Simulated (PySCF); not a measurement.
# Finite-field polarisability of Ba(2+) (barium, charge +2)

[Xe], closed-shell 1S. Calculation: PySCF 2.14, in def2-TZVPPD with the def2 core potential (46 electrons); a scalar-relativistic core potential. Frozen: nothing. Energy changes in a uniform field (μhartree):

```
axis  F (au)        HF       MP2      CCSD   CCSD(T)
   x  0.0044  -100.446   -99.733   -99.694   -99.593
   x  0.0088  -401.806  -398.955  -398.796  -398.394
```

Derive α along x at CCSD(T) from the two fields.

With ΔE = −αF²/2 − γF⁴/24, α = −(16 ΔE(F) − ΔE(2F))/(6F²) = 10.29 bohr³.

And the mean polarisability at each level?

HF 10.38, MP2 10.30, CCSD 10.30, CCSD(T) 10.29 bohr³.
